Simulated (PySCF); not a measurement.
PBE against CAM-B3LYP for molecules with a metal or metalloid centre: HOMO–LUMO gap of the Kohn–Sham levels.

Values in eV, from PySCF. Where two bases are given, the first is that of PBE. CAM-B3LYP is a level with its own limits.

```
system                              basis   PBE  CAM-B3LYP  PBE − CAM-B3LYP
------------------------------  ---------  ----  ---------  ---------------
C[SiH2][NH][GeH3] singlet       def2-TZVP  5.22       9.72            -4.50
B(Vi)2(NMe2) singlet             def2-SVP  4.16       8.71            -4.56
B(OH)2(nBu) singlet              def2-SVP  6.96      11.54            -4.58
Ga(Me)(OH)2(HOMe) singlet       def2-TZVP  5.34       9.92            -4.58
Al(All)(F)2 singlet             def2-TZVP  4.58       8.71            -4.13
Al(H)2(OH)(MeCN) singlet        def2-TZVP  3.82       8.74            -4.91
Si(F)(H)2(tBu) singlet           def2-SVP  6.56      11.22            -4.67
Se(OH)(SH) singlet              def2-TZVP  3.68       8.23            -4.55
Mg(Me)(OSiH3) singlet           def2-TZVP  4.64       8.61            -3.96
Ge(H)2(Et)(NH2) singlet         def2-TZVP  5.46       9.95            -4.48
Si(Cl)(F)(SeH)2 singlet         def2-TZVP  4.52       8.86            -4.33
Si(H)(Et)(Vi)(OMe) singlet       def2-SVP  5.00       9.93            -4.93
N[SiH2]N[Si](F)(F)F singlet     def2-TZVP  5.92      10.52            -4.59
Sn(Br)(OH) singlet              def2-TZVP  3.35       7.28            -3.93
Si(Cl)(Br)(OH)(NH2) singlet     def2-TZVP  5.83      10.47            -4.64
Se(F)(SiH3) singlet             def2-TZVP  2.54       7.29            -4.75
In(H)2(SH) singlet              def2-TZVP  3.85       7.77            -3.92
B(OH)(OMe)(tBu) singlet          def2-SVP  6.63      11.29            -4.66
C[Si](O)(O)S[SiH3] singlet      def2-TZVP  5.42       9.70            -4.28
Mg(F)(Et) singlet               def2-TZVP  4.09       8.00            -3.91
CB(C)C#C[Si](Cl)(Cl)Cl singlet  def2-TZVP  3.87       8.44            -4.57
N[SiH2]/C=C/[SiH3] singlet      def2-TZVP  4.03       8.97            -4.94
C[Si](C)(C)/C=C/[SiH3] singlet   def2-SVP  4.97       9.58            -4.60
C[SiH2]NB(O)O singlet           def2-TZVP  5.66      10.12            -4.47
```

The mean difference from CAM-B3LYP is -4.48 eV (median -4.56) and the mean absolute one 4.48 eV (median 4.56); PBE lies above in 0 and below in 24 of 24 cases. It is closest for Mg(F)(Et) singlet (-3.91), In(H)2(SH) singlet (-3.92), Sn(Br)(OH) singlet (-3.93) and furthest off for N[SiH2]/C=C/[SiH3] singlet (-4.94), Si(H)(Et)(Vi)(OMe) singlet (-4.93), Al(H)2(OH)(MeCN) singlet (-4.91).
